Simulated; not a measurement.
ClSr (SMILES [Cl][Sr+]), charge +1, singlet, at a GFN2-xTB geometry (such geometries of metal compounds can be far from the true shape) (core potentials on Sr).

The program was given this input:
Input:
```yaml
crystal:
  periodic: [false, false, false]
  atoms:
    - {symbol: Sr, position_ang: [-0.00000000, -0.00000000, -0.76811428]}
    - {symbol: Cl, position_ang: [0.00000000, 0.00000000, 1.71696133]}
basis:
  gaussian:
    orbitals: def2-SVP
hamiltonian:
  xc: r2scan
total_charge: 1
```

Question: What does this run give for the total energy, number of basis functions?

Answer: 
* **total energy**: -490.6061 Eh
* **number of basis functions**: 41
